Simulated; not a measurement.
The gradient vanishes at this geometry of FH5O2Si2.

```xyz
10

O     -1.3448    -1.0532     1.1013
Si    -0.8118    -0.3019    -0.2476
O     -1.6191     1.0750    -0.5940
F     -1.2030    -1.2895    -1.4238
Si     1.5060     0.0339    -0.2011
H     -1.1181    -0.7014     1.9620
H     -1.4481     1.8670    -0.0847
H      1.9839     0.6466    -1.4679
H      2.2274    -1.2432     0.0379
H      1.8275     0.9669     0.9178
```
Charge 0, spin multiplicity 1.

### Question
Is this stationary point a minimum or a saddle point for PBE0/def2-TZVP, restricted? Give the evidence from the Hessian.

### Answer
First-order saddle, 185i cm⁻¹. Vibrational wavenumbers (cm⁻¹): 185i, 80, 137, 149, 191, 296 (the lowest ones). The lowest imaginary mode moves mainly H7, H6. Stepping along it and relaxing lowers the energy by 3.10 kcal/mol: the bonds are kept (that point against this one: another conformation, F–Si–O–H torsions 38/79° against 172°), and the point group is then C1 (minimum).
